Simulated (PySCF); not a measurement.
Geometries of 3 isomers of C3H5BO2, from PBE0-D3(BJ)/def2-SVP geometry optimisation, gas phase (PySCF). One conformer each, no zero-point energy, no frequencies.

Question: Which isomer lies lowest at this level?
A.
```xyz
11
angstrom
C      2.292   -1.001    0.332
C      1.447   -0.152    0.120
B      0.350    0.903   -0.142
O      0.700    2.212   -0.191
O     -0.952    0.569   -0.328
C     -1.457   -0.739   -0.299
H      3.052   -1.739    0.516
H     -0.072    2.765   -0.359
H     -0.671   -1.479   -0.082
H     -2.239   -0.813    0.473
H     -1.912   -0.980   -1.273
```
B.
```xyz
11
angstrom
C     -2.537   -0.184    0.258
C     -1.102    0.024    0.181
C      0.099    0.217    0.116
B      1.621    0.422    0.034
O      2.482   -0.637   -0.035
O      2.131    1.678    0.028
H     -2.968    0.375    1.104
H     -2.785   -1.248    0.390
H     -3.031    0.168   -0.661
H      2.021   -1.480   -0.027
H      3.093    1.659   -0.029
```
C.
```xyz
11
angstrom
O      1.265    0.795    1.115
B      1.069   -0.119    0.117
O      2.149   -0.729   -0.436
C     -0.375   -0.465   -0.391
C     -1.549   -0.342    0.572
C     -1.463    0.597   -0.311
H      0.424    1.154    1.423
H      2.971   -0.427   -0.032
H     -0.458   -1.213   -1.196
H     -2.063   -0.820    1.402
H     -1.849    1.503   -0.772
```

Answer: B. That is `CC#CB(O)O`, 19.8 kcal/mol below the next.

| SMILES | atoms numbered as above | E (Eh) | relative (kcal/mol) | relative (kJ/mol) | dipole (D) |
| --- | --- | --- | --- | --- | --- |
| CC#CB(O)O | [CH3:1][C:2]#[C:3][B:4]([OH:5])[OH:6] | -292.14448 | 0.0 | 0.0 | 1.93 |
| C#CB(O)OC | [CH:1]#[C:2][B:3]([OH:4])[O:5][CH3:6] | -292.11297 | 19.8 | 82.7 | 1.79 |
| OB(O)C1C=C1 | [OH:1][B:2]([OH:3])[CH:4]1[CH:5]=[CH:6]1 | -292.10325 | 25.9 | 108.3 | 1.85 |

As drawn, the lowest has a C≡C bond, which the highest lacks; the highest has a three-membered ring and a C=C bond outside aromatic rings, which the lowest lacks.

Run times: 3 timed runs behind this (PBE0-D3(BJ)/def2-SVP geometry optimisation; inputs of 11 atoms) needed 15 to 39 s of wall time each, on one thread (processor not recorded).
